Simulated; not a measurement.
A set of 12 reactions (ligand exchange), with CCSD(T)/CBS values in kJ/mol:

| reaction | ΔE |
| --- | --- |
| `OB/C=N/CS` + `[NH2][GaH2]` → `OB[NH][GaH2]` + `C=NCS` | -86.7 |
| `O/C=N/[SiH2]Cl` + `N[SiH3]` → `[SiH3]N[SiH2]Cl` + `N=CO` | -9.7 |
| `B[SiH2][CH]1[NH][AlH]1` + `CO[SiH2]N` → `BN[SiH2]OC` + `[SiH3][CH]1[NH][AlH]1` | -160.0 |
| `C[SiH](Cl)S[SiH2]Cl` + `OC=S` → `C[SiH](Cl)OC=S` + `S[SiH2]Cl` | -24.6 |
| `Cl[SiH](Cl)[O][GeH3]` + `BN` → `B[NH][GeH3]` + `O[SiH](Cl)Cl` | 43.2 |
| `C[SiH2]Cl` + `C#CSS` → `C#CSS[SiH2]C` + HCl | 36.2 |
| `[SiH3]C[O][AlH][SiH3]` + `C=NCS` → `C=NCS[SiH3]` + `[AlH2][O]C[SiH3]` | -50.9 |
| `[SiH3][SiH2][SiH2][GeH2][SiH2][SiH3]` + CH₃SH → `CS[SiH2][SiH3]` + `[SiH3][SiH2][SiH2][GeH3]` | -22.2 |
| `[CH3][Zn][PH2]` + `FC(F)(F)[SeH]` → `[CH3][Zn][Se]C(F)(F)F` + PH₃ | -72.1 |
| `O[SiH2][SiH](S)Cl` + `CC(O)=S` → `CC(=S)O[SiH2]O` + `S[SiH2]Cl` | -80.2 |
| `CO[SiH](C)F` + H–F → `C[SiH](F)F` + CH₃OH | -37.4 |
| `S=C=[N][GeH3]` + `CC(O)=S` → `CC(=S)[O][GeH3]` + `N=C=S` | 53.1 |

Isolated molecules relaxed with PBE0-D4/def2-TZVP; ΔE leaves out vibrations. CCSD(T)/CBS is the MP2 limit (def2-TZVPP, def2-QZVPP) plus CCSD(T) − MP2 in def2-TZVPP, frozen cores. This one scheme is used for every species. Double bonds are as drawn, so ΔE can hold a change between cis and trans. DFT in def2-TZVPP. B3LYP here is the variant with VWN-RPA as its local correlation; programs differ in this. For Ga, Ge, Se outer-core shells are correlated without core-valence functions, which leaves a few kJ/mol of doubt a bond. Scalar relativity is left out up to krypton. Each species was taken in one conformer, which may not be the lowest. Close contacts that the SMILES don't draw, and that count in the energies: Ga···O 2.21 Å in `OB[NH][GaH2]`.

(1) Give the mean, mean absolute and largest difference (level minus CCSD(T)/CBS, kJ/mol) for: PBE-D4, PBE0-D4, B3LYP-D4, ωB97X-V, ωB97M-V, B2PLYP, r2SCAN, MP2/def2-TZVPP, SCS-MP2/def2-TZVPP, CCSD(T)/def2-TZVPP, HF/def2-QZVPP, MP2/def2-QZVPP, SCS-MP2/def2-QZVPP, HF/CBS(def2). (Estimate.)

The largest T1 diagnostic in the set is 0.019, for `N=C=S` (customary mark 0.02).

CCSD(T)/CBS is a level of theory with its own doubt, and the functionals carry their triple-zeta basis error, so these figures describe this set and don't rank the functionals.

## Answers

(1) The calculation gave: 
| level | mean | mean absolute | largest |
| --- | --- | --- | --- |
| PBE-D4 | 6.8 | 8.9 | 29.5 |
| PBE0-D4 | 4.9 | 5.2 | 20.8 |
| B3LYP-D4 | 1.3 | 2.9 | 5.8 |
| ωB97X-V | 1.0 | 2.4 | 5.3 |
| ωB97M-V | -0.7 | 2.6 | -5.7 |
| B2PLYP | -0.9 | 4.4 | -8.8 |
| r2SCAN | 1.6 | 4.2 | 10.5 |
| MP2/def2-TZVPP | -2.0 | 4.0 | -10.0 |
| SCS-MP2/def2-TZVPP | -2.9 | 4.6 | -10.6 |
| CCSD(T)/def2-TZVPP | -0.5 | 2.0 | -5.0 |
| HF/def2-QZVPP | -4.7 | 13.8 | -25.6 |
| MP2/def2-QZVPP | -1.9 | 3.8 | -11.9 |
| SCS-MP2/def2-QZVPP | -2.7 | 4.4 | -10.2 |
| HF/CBS(def2) | -4.8 | 13.9 | -25.8 |

Wall times of runs on species here (2 to 20 atoms): PBE-D4/def2-TZVPP single point (45 runs), 0.2 to 12 s each on 2 to 8 threads, plus one NVIDIA H100 GPU for 4 of the runs; B3LYP-D4/def2-TZVPP single point (45 runs), 0.25 to 24 s each on 2 to 8 threads, plus one NVIDIA H100 GPU for 4 of the runs; wB97X-V/def2-TZVPP single point (45 runs), 0.4 to 31 s each on 2 to 8 threads, plus one NVIDIA H100 GPU for 4 of the runs; MP2/def2-QZVPP single point (29 runs), 3.5 to 69 s each on 2 to 8 threads, plus one NVIDIA H100 GPU for 4 of the runs; CCSD(T)/def2-QZVPP single point (14 runs), 0.75 s to 9.2 min each on 2 to 4 threads, plus one NVIDIA H100 GPU for 4 of the runs; PBE0-D4/def2-TZVP vibrational analysis (31 runs), 1.2 s to 4.2 min each on 2 to 8 threads, plus one NVIDIA H100 GPU for one of the runs. They ran on various AMD EPYC, Arm Neoverse and Intel Xeon processors (where recorded). Some hosts and some GPUs were shared with other jobs. The program was a development build.
